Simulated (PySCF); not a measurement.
Distorted geometries of [Ac(H2O)]3+

[Ac(H2O)]3+ (singlet). PySCF 2.14.0, RKS r2SCAN, Ac Stuttgart RSC 1997 with ECP60, O def2-SVP, H def2-SVP; non-relativistic Hamiltonian with scalar-relativistic core potentials where named; density fitting; no spin-orbit coupling. Relaxed geometry:

```xyz
4

Ac    0.0000    0.0000   -0.0668
O     0.0000    0.0000    2.3445
H     0.7737    0.0000    2.9728
H    -0.7737    0.0000    2.9728
```

**Question.** Order these distorted geometries by energy above the relaxed one, lowest first.
A.
```xyz
4

Ac    0.0671    0.0278   -0.0787
O    -0.0034   -0.0888    2.2514
H     0.7758    0.1072    3.0840
H    -0.8395   -0.0462    2.9665
```
B.
```xyz
4

Ac    0.0295   -0.0109   -0.0964
O    -0.0113   -0.0326    2.3491
H     0.7520    0.0880    2.9627
H    -0.7701   -0.0445    3.0078
```
C.
```xyz
4

Ac    0.0733   -0.0651    0.2049
O    -0.2166    0.0926    2.3144
H     0.8207    0.1338    2.9904
H    -0.6774   -0.1613    2.7135
```

**Answer.** B (0.02 eV), A (0.62 eV), C (7.45 eV).

**Question.** Which forces (eV/Å) act in the one that lies 7.45 eV up?

**Answer.** 
```
Ac    0.30  -0.12  -5.12
O    41.39  20.17 -26.76
H    -4.01   0.10  -1.47
H   -37.68 -20.15  33.35
```
Forces carry noise of the integration grid, about 0.01 to 0.03 eV/Å.

No frequency check is given that shows the relaxed geometry to be a minimum.

Run times: 4 timed runs behind this (inputs of 4 atoms) took 4.7 to 26 s of wall time each, on 2 threads of AMD EPYC 9R45 (Zen 5). The hosts were shared with other jobs, which can slow a run.
